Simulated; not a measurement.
`N=[C](N)[GeH3]` → C• + Ge• + 6 H• + 2 N•  (atomization)

Computed with an electronic-structure code on PBE0-D4/def2-TZVP structures; ΔE is electronic, products minus reactants. CCSD(T)/CBS adds triple-zeta CCSD(T) − MP2 to the extrapolated MP2 energy (def2 sets, frozen cores). This one scheme is used for every species, atoms too. DFT in def2-TZVPP. Open shells (•) are unrestricted, without spin–orbit coupling. Spin–orbit coupling would lower the free atoms: a little for C; clearly for Ge. For Ge outer-core shells are correlated without core-valence functions, so the limit isn't a true one: a few kJ/mol of doubt a bond, and 10 to 20 or more in all where bonds break to atoms. Scalar relativity is left out up to krypton. Each species was taken in one conformer, which may not be the lowest.

| species | r2SCAN energy (Eh) |
| --- | --- |
| `N=[C](N)[GeH3]` | -2228.16863 |
| C• | -37.83292 |
| Ge• | -2076.90335 |
| H• | -0.49993 |
| N• | -54.58101 |

Problem. Work out ΔE.

Solution. ΔE = 6 × (-0.49993) + 2 × (-54.58101) + (-37.83292) + (-2076.90335) − (-2228.16863) = 1.27076 Eh = +34.58 eV. CCSD(T)/CBS gives +34.69 eV.

Largest T1 diagnostic among the species: 0.013.

The D4 term adds +0.30 eV with B3LYP and +0.16 eV with PBE0; it sums over pairs of atoms, weighted by their polarisabilities, and B3LYP, whose exchange is more repulsive, gets the larger term. In def2-TZVPP, CCSD(T) changes the Hartree–Fock value by +10.66 eV (the triples alone add +0.64 eV) and MP2 changes it by +10.94 eV; breaking electron pairs costs correlation energy, which Hartree–Fock lacks.

B3LYP here is the variant with VWN-RPA as its local correlation; programs differ in this.

For atomizations the MP2-based limit and the directly extrapolated one differ by several kJ/mol either way, and by 10 to 25 for some Ge, Se and Sn compounds, so smaller differences from it don't rank the levels.

Wall-clock times of runs on species here (10 atoms): PBE0-D4/def2-TZVPP single point, 2.6 s; PBE0-D4/def2-TZVP relaxation, 34 s; CCSD(T)/def2-TZVPP single point, 2 min. They ran on 4 threads of Arm Neoverse V1. The hosts were shared with other jobs. The program was a development build.
